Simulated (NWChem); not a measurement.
# CH$_{7}$AlO; SMILES of its parts CO.[AlH3]

```xyz
10

Al    -0.1074    -1.3069     0.0038
H     -1.0149    -1.2108    -1.3189
H      1.3350    -1.9867    -0.1576
H     -0.8790    -1.3871     1.4020
C     -0.3585     1.7012    -0.0109
O      0.5711     0.5957     0.0837
H      0.1677     2.6352     0.2017
H     -1.1145     1.5194     0.7527
H     -0.8263     1.7290    -0.9990
H      1.3102     0.7181    -0.5350
```
Atoms are numbered in this order, from 1.

Program: NWChem. Pople sets run with spherical d functions. The geometry was optimised at B3LYP/6-31G* (spherical d).

Q: Taking PBE/6-311++G** as the yardstick, which of these has the fewest basis functions while keeping “highest occupied level (eV)” within 0.2 eV of it: PBE/3-21G; PBE/STO-3G; PBE/6-31+G*; PBE/6-311G**; PBE/6-31G*?

A: PBE/3-21G.
```tsv
level	basis functions	highest occupied level (eV)	relative time (rough)
PBE/STO-3G	26	-2.94	1
PBE/3-21G	45	-6.08	1
PBE/6-31G*	60	-6.09	2
PBE/6-31+G*	72	-6.19	3
PBE/6-311G**	104	-6.17	4
PBE/6-311++G**	123	-6.21	8
```

The yardstick is one finite set, not the basis-set limit.
